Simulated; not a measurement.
Reaction: H2GeOCl (SMILES [GeH2]([Cl])[O], doublet) → H2GeOCl (SMILES [OH][GeH][Cl], doublet)
Each species at its own B3LYP-D3(BJ)/def2-TZVP minimum, one conformer.

Total energies in hartree. Radicals and triplets start from unrestricted determinants; spin-orbit coupling is neglected. Correlated methods leave the cores frozen (noble-gas shells, and filled d and f shells in the p block). No relativity.

```csv
species,HF/def2-TZVPP,CCSD(T)/def2-TZVPP,HF/def2-QZVPP,CCSD(T)/def2-QZVPP,CCSD(T)/def2-SVP,CCSDT(Q)/def2-SVP
"1: H2GeOCl (SMILES [Cl][GeH2][O], doublet)",-2610.95355,-2611.50438,-2611.01222,-2611.60743,-2610.84253,-2610.84443
"2: H2GeOCl (SMILES [Cl][GeH][OH], doublet)",-2610.98355,-2611.56214,-2611.04233,-2611.66686,-2610.89478,-2610.89687
```

Q: Work out the isomerisation energy (electronic) in kcal/mol: take Hartree-Fock from def2-QZVPP, extrapolate the CCSD(T) correlation energy as X^-3 (X = 3, 4), and add CCSDT(Q) - CCSD(T) in def2-SVP. 1 hartree = 627.51 kcal/mol.

A: 
Species 1: correlation (64·(-0.59521) - 27·(-0.55083))/37 = -0.62760; step -0.00190; E1 = -2611.01222 + (-0.62760) + (-0.00190) = -2611.64172
Species 2: correlation (64·(-0.62453) - 27·(-0.57859))/37 = -0.65805; step -0.00209; E2 = -2611.04233 + (-0.65805) + (-0.00209) = -2611.70247
-1·E1 +1·E2 = -0.06075 hartree = -38.1 kcal/mol.
